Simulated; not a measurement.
Program: an electronic-structure code. Geometries: PBE0-D4/def2-TZVP. ΔE: electronic, gas phase. CBS: MP2 limit from def2 TZ/QZ plus the TZ coupled-cluster correction, frozen cores. This one scheme is used for every species. Functionals use def2-TZVPP. B3LYP here is the variant with VWN-RPA as its local correlation; programs differ in this. One conformer a species, not always the lowest.

Reaction (ligand exchange at a B–S bond): `CCCBS` + NH₃ → `CCCBN` + H₂S

CCSD(T)/CBS gives -35.6 kJ/mol.

**Question.** Another level gave -38.7 kJ/mol. Which?
A. PBE0-D4/def2-TZVPP
B. HF/def2-TZVPP
C. SCS-MP2/def2-TZVPP
D. B3LYP/def2-TZVPP

**Answer.** C. SCS-MP2/def2-TZVPP -38.7, PBE0-D4 -33.6, HF/def2-TZVPP -51.2, B3LYP -45.6 kJ/mol.

Largest T1 diagnostic among the species: 0.012.

The D4 term adds +6.3 kJ/mol with B3LYP and +3.5 kJ/mol with PBE0; it sums over pairs of atoms, weighted by their polarisabilities, and B3LYP, whose exchange is more repulsive, gets the larger term. In def2-TZVPP, CCSD(T) changes the Hartree–Fock value by +13.6 kJ/mol (the triples alone add +3.4 kJ/mol) and MP2 changes it by +17.4 kJ/mol.

CCSD(T)/CBS has its own doubt, a few kJ/mol and more with outer-core shells, so smaller differences from it don't rank the levels.

Wall times of runs on species here (3 to 15 atoms): PBE0-D4/def2-TZVPP single point (4 runs), 0.25 to 3.6 s each; CCSD(T)/def2-TZVPP single point (4 runs), 0.3 s to 10 min each. They ran on 2 to 4 threads of various AMD EPYC and Arm Neoverse processors (where recorded). Some hosts were shared, and the program was a development build.
